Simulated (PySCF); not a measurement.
Geometry (Å), X unknown:
| atom | x | y | z |
| --- | --- | --- | --- |
| X1 | 0.00 | 0.01 | -1.80 |
| P2 | -0.01 | 0.01 | 0.60 |
| C3 | 1.63 | 0.16 | 1.39 |
| C4 | -0.97 | 1.34 | 1.40 |
| C5 | -0.69 | -1.51 | 1.38 |
| H6 | 1.56 | 0.14 | 2.49 |
| H7 | 2.10 | 1.11 | 1.08 |
| H8 | 2.28 | -0.66 | 1.05 |
| H9 | -0.58 | 2.32 | 1.08 |
| H10 | -2.02 | 1.28 | 1.08 |
| H11 | -0.93 | 1.28 | 2.50 |
| H12 | -1.73 | -1.64 | 1.05 |
| H13 | -0.12 | -2.38 | 1.04 |
| H14 | -0.65 | -1.45 | 2.48 |
| C15 | 0.02 | 0.00 | -3.89 |
| H16 | -1.01 | 0.02 | -4.29 |
| H17 | 0.52 | -0.90 | -4.28 |
| H18 | 0.55 | 0.88 | -4.28 |

Total charge 0, multiplicity 1, PBE0-D3(BJ)/def2-SVP geometry.

GIAO shieldings of the other atoms, PBE0, x2c-TZVPall-2c with free s on X and pcSseg-1 elsewhere, two-component X2C with screened spin–orbit coupling, gas phase (PySCF).

```
                          atoms  spin-free (ppm)  with spin–orbit (ppm)
                       C3/C4/C5            168.3                  169.1
                            C15            200.5                  197.8
H6/H7/H8/H9/H10/H11/H12/H13/H14            30.13                  30.11
                    H16/H17/H18            31.86                  31.76
```

The difference holds spin–orbit coupling.

Q: What is X, and roughly what is its own shielding with spin–orbit coupling?

A: X is silver (Ag); σ = 3804 ppm at X1. The compound is SMILES [CH3][Ag]<-[P](C)(C)C, C4H12AgP.

Of two timed runs behind this (inputs of 18 atoms), the shorter took 98 s of wall time and the longer 6 min, on one thread of Arm Neoverse V1. The hosts were shared with other jobs.
